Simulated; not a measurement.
## Molecular dynamics of ClH5OSi2

Input:

```yaml
crystal:
  periodic: [false, false, false]
  atoms:
    - { symbol: Si, position_ang: [0.081925, -0.116467, -0.007468] }
    - { symbol: Cl, position_ang: [-0.080772, 0.638793, 1.927805] }
    - { symbol: H, position_ang: [1.465148, 0.157185, -0.505679] }
    - { symbol: O, position_ang: [-0.996244, 0.646168, -1.012027] }
    - { symbol: Si, position_ang: [-2.506483, 1.384054, -1.081687] }
    - { symbol: H, position_ang: [-3.558379, 0.4927, -0.478324] }
    - { symbol: H, position_ang: [-2.479548, 2.69376, -0.345885] }
    - { symbol: H, position_ang: [-2.815609, 1.620788, -2.529535] }
    - { symbol: H, position_ang: [-0.213538, -1.584079, 0.054799] }
basis:
  gaussian: { orbitals: def2-SVP }
hamiltonian:
  xc: pbe
md:
  timestep: 4.0
  n_steps: 40
  ensemble: nvt_langevin
  temperature: 400.0
  initial_velocities: maxwell_boltzmann
  seed: 281206
  friction: 0.001
```

Command:

```bash
$ dft run input.yaml --threads 2 --pin off --max-ram 3072MiB --backend cpu --events-out ev --progress --plain --runs-dir out
```

It starts from a relaxed structure.

Output, in part (one step line in 2, the closing report, with atoms numbered from 0):

```
md step     0: t =     0.00 fs  T =   355.6 K  F+E_penalty+E_count = -30383.14331786 eV  E_kin = 0.413632 eV  (25 SCF iters)
md step     2: t =     8.00 fs  T =   286.8 K  F+E_penalty+E_count = -30382.58660447 eV  E_kin = 0.333593 eV  (32 SCF iters)
md step     4: t =    16.00 fs  T =   369.0 K  F+E_penalty+E_count = -30381.80597439 eV  E_kin = 0.429269 eV  (33 SCF iters)
md step     6: t =    24.00 fs  T =   633.1 K  F+E_penalty+E_count = -30382.36084105 eV  E_kin = 0.736501 eV  (27 SCF iters)
md step     8: t =    32.00 fs  T =  9421.0 K  F+E_penalty+E_count = -30379.19955721 eV  E_kin = 10.959863 eV  (57 SCF iters)
md step    10: t =    40.00 fs  T =  7645.7 K  F+E_penalty+E_count = -30377.44681552 eV  E_kin = 8.894607 eV  (32 SCF iters)
md step    12: t =    48.00 fs  T =  7452.8 K  F+E_penalty+E_count = -30377.41313765 eV  E_kin = 8.670131 eV  (38 SCF iters)
md step    14: t =    56.00 fs  T =  7264.7 K  F+E_penalty+E_count = -30377.55666463 eV  E_kin = 8.451285 eV  (31 SCF iters)
md step    16: t =    64.00 fs  T =  7077.6 K  F+E_penalty+E_count = -30377.12498972 eV  E_kin = 8.233680 eV  (39 SCF iters)
md step    18: t =    72.00 fs  T =  7196.3 K  F+E_penalty+E_count = -30377.37792218 eV  E_kin = 8.371724 eV  (38 SCF iters)
md step    20: t =    80.00 fs  T = 11549.9 K  F+E_penalty+E_count = -30375.12994393 eV  E_kin = 13.436460 eV  (73 SCF iters)
md step    22: t =    88.00 fs  T = 10052.4 K  F+E_penalty+E_count = -30373.88705843 eV  E_kin = 11.694323 eV  (39 SCF iters)
md step    24: t =    96.00 fs  T = 10032.6 K  F+E_penalty+E_count = -30373.93971155 eV  E_kin = 11.671368 eV  (40 SCF iters)
md step    26: t =   104.00 fs  T =  9893.5 K  F+E_penalty+E_count = -30373.65310936 eV  E_kin = 11.509488 eV  (41 SCF iters)
md step    28: t =   112.00 fs  T =  9863.0 K  F+E_penalty+E_count = -30374.00169839 eV  E_kin = 11.474050 eV  (33 SCF iters)
md step    30: t =   120.00 fs  T =  9544.4 K  F+E_penalty+E_count = -30374.01013459 eV  E_kin = 11.103421 eV  (34 SCF iters)
md step    32: t =   128.00 fs  T =  9212.6 K  F+E_penalty+E_count = -30373.92820093 eV  E_kin = 10.717390 eV  (33 SCF iters)
md step    34: t =   136.00 fs  T =  9182.8 K  F+E_penalty+E_count = -30374.16656013 eV  E_kin = 10.682673 eV  (35 SCF iters)
md step    36: t =   144.00 fs  T =  8851.2 K  F+E_penalty+E_count = -30374.00945286 eV  E_kin = 10.296914 eV  (36 SCF iters)
md step    38: t =   152.00 fs  T =  8827.6 K  F+E_penalty+E_count = -30374.00465217 eV  E_kin = 10.269518 eV  (33 SCF iters)
md step    40: t =   160.00 fs  T =  8965.9 K  F+E_penalty+E_count = -30374.14527094 eV  E_kin = 10.430422 eV  (92 SCF iters)
Total energy: -30374.14534866 eV, -1116.2292532280 hartree
Atom 0 at     0.248981    -0.030793     0.101160 Å, force     0.116028     2.134960    -1.102427 eV/Å
Atom 1 at    -0.089396     1.016322     1.825798 Å, force     0.081369     0.224407     0.511423 eV/Å
Atom 2 at     1.521989     0.460762    -0.584289 Å, force    -0.289713    -0.325869     0.356245 eV/Å
Atom 3 at    -1.002271     0.361858    -0.955245 Å, force     0.267077    -0.594428     0.028956 eV/Å
Atom 4 at    -1.853495     1.432022    -1.891394 Å, force    -0.406150     0.448892    -0.378605 eV/Å
Atom 5 at   -36.490999   -18.898037    31.186464 Å, force     0.000010     0.000003    -0.000011 eV/Å
Atom 6 at    11.367554    21.667072    -0.925684 Å, force    -0.000033    -0.000081    -0.000010 eV/Å
Atom 7 at    -2.609232     0.424202    -2.848456 Å, force     0.175753     0.014284     0.224408 eV/Å
Atom 8 at     0.149708    -1.402995     0.377524 Å, force     0.055660    -1.902169     0.360021 eV/Å
Dipole moment:     1.144249    -0.279990    -1.499881 e Å
```

The run went to its last step. The temperature shot up to 12000 K, far beyond the bath's, so the integration failed: the time step of 4 fs is too long for the fastest motions that this run met, and the later frames carry no physical meaning.

Parted: Si5–H6 1.51 → 52.03 Å, Si5–H7 1.50 → 24.19 Å. It ends as ClH3OSi2 + H + H. Pairs count as bonded within 1.25 times the sum of covalent radii (0.12 Å more for H–H).

Last frame:

```xyz
9
Properties=species:S:1:pos:R:3
Si 0.249 -0.031 0.101
Cl -0.089 1.016 1.826
H 1.522 0.461 -0.584
O -1.002 0.362 -0.955
Si -1.853 1.432 -1.891
H -36.491 -18.898 31.186
H 11.368 21.667 -0.926
H -2.609 0.424 -2.849
H 0.150 -1.403 0.378
```

Run time: 62 s on 2 threads of Arm Neoverse V1, on a shared host, peak memory 0.16 GiB.
